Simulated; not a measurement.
CH10AlBSi2 (`[SiH3]C[BH][AlH][SiH3]`). Charge 0, multiplicity 1.

```xyz
15

Si   -0.211    0.300    1.878
C     1.253   -0.870    1.501
B     0.598   -1.491    0.261
Al    0.495   -0.612   -1.672
Si   -1.064    1.220   -2.214
H    -0.350    0.468    3.347
H     0.027    1.613    1.227
H    -1.489   -0.254    1.352
H     2.099   -0.195    1.359
H     1.406   -1.514    2.369
H    -0.024   -2.509    0.436
H     1.443   -1.122   -2.852
H    -0.337    2.525   -2.146
H    -1.640    1.122   -3.587
H    -2.206    1.319   -1.259
```

(1) List the harmonic frequencies (cm⁻¹, unscaled) at PBE0-D4/def2-TZVP. (An estimate is asked.)

(2) Is this a minimum?

(3) Give the ideal-gas thermochemistry at 298.15 K and 1 bar (rigid rotor, harmonic oscillator; point group C1, symmetry number 1).

## Answers

(1) The calculation gave: 32, 44, 62, 85, 123, 177, 272, 335, 356, 421, 455, 506, 545, 571, 613, 639, 730, 813, 859, 916, 932, 937, 939, 944, 950, 981, 1066, 1139, 1442, 1878, 2178, 2194, 2200, 2213, 2227, 2237, 2543, 3073, 3137.

(2) Yes, all 39 modes are real.

(3) Zero-point energy 249.8 kJ/mol; H(298) − E = 280.3 kJ/mol; entropy 431.8 J/(mol·K), of which translation 168.1, rotation 121.0, vibration 142.6; G(298) − E = 151.5 kJ/mol. Modes under 100 cm⁻¹ are hindered rotations or soft bends, so the harmonic entropy is rough.

Wall times of runs on this molecule (15 atoms): PBE0-D4/def2-TZVP relaxation, 2.4 min; PBE0-D4/def2-TZVP vibrational analysis, 2.8 min. They ran on 4 threads of Intel Xeon Platinum 8488C. The hosts were shared with other jobs. The program was a development build.
